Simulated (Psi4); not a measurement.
methylenecyclopropane (C4H6), singlet, geometry from GFN2-xTB. Base run: HF/6-31G** (Psi4).

Geometry (Å):
```xyz
10

C     -0.0013    -0.0028     0.3208
C      0.0048    -0.7508    -0.9374
C      0.0027     0.7668    -0.9244
C     -0.0066    -0.0140     1.6279
H     -0.8971    -1.2633    -1.2421
H      0.9103    -1.2610    -1.2348
H      0.9070     1.2844    -1.2130
H     -0.9004     1.2820    -1.2203
H     -0.0076    -0.9364     2.1866
H     -0.0101     0.8987     2.2023
```
All else is at Psi4's defaults (density fitting, Cartesian functions).

Each row names what was changed in the base input (with any setting that the change needs).

```json
[
 {"change": "base", "E (Eh)": "-154.89759", "dipole (D)": "0.42", "core-seconds (rough)": "2"},
 {"change": "functional = b3lyp", "E (Eh)": "-155.97104", "dipole (D)": "0.42", "core-seconds (rough)": "6"},
 {"change": "functional = hse06", "E (Eh)": "-155.78905", "dipole (D)": "0.43", "core-seconds (rough)": "10"},
 {"change": "functional = tpssh", "E (Eh)": "-155.98489", "dipole (D)": "0.41", "core-seconds (rough)": "10"},
 {"change": "functional = bhhlyp", "E (Eh)": "-155.86544", "dipole (D)": "0.41", "core-seconds (rough)": "6"},
 {"change": "functional = m06", "E (Eh)": "-155.84136", "dipole (D)": "0.43", "core-seconds (rough)": "10"},
 {"change": "functional = pbe", "E (Eh)": "-155.75066", "dipole (D)": "0.44", "core-seconds (rough)": "6"},
 {"change": "functional = b97m-v", "E (Eh)": "-155.97297", "dipole (D)": "0.44", "core-seconds (rough)": "100"},
 {"change": "functional = mn15", "E (Eh)": "-155.76433", "dipole (D)": "0.40", "core-seconds (rough)": "10"},
 {"change": "functional = svwn", "E (Eh)": "-155.07245", "dipole (D)": "0.47", "core-seconds (rough)": "5"},
 {"change": "functional = pw6b95", "E (Eh)": "-156.17265", "dipole (D)": "0.41", "core-seconds (rough)": "10"},
 {"change": "functional = tpss", "E (Eh)": "-155.99921", "dipole (D)": "0.42", "core-seconds (rough)": "10"},
 {"change": "functional = wb97x", "E (Eh)": "-155.92593", "dipole (D)": "0.42", "core-seconds (rough)": "7"}
]
```

Totals shift with the method and basis; they matter in differences.
